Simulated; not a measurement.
Name a neutral molecule of Al, C, N and H with LUMO energy (PBE/def2-TZVPP) between -2.95 and -2.65 eV and size of the dipole moment (PBE/def2-TZVPP) between 1.55 and 1.85 D (PBE0-D4/def2-TZVP geometry).

`N=[CH][AlH2]` (-2.92 eV, 1.75 D); `[CH3][Al]([NH2])[AlH2]` (-2.94 eV, 1.69 D). Other molecules can fit too; these were computed, each in one conformer that needn't be the lowest.

Wall times of runs on species here: PBE0-D4/def2-TZVP vibrational analysis (2 runs), 42 s to 2.6 min each. They ran on 2 threads of Arm Neoverse V2. Shared hosts; development build.
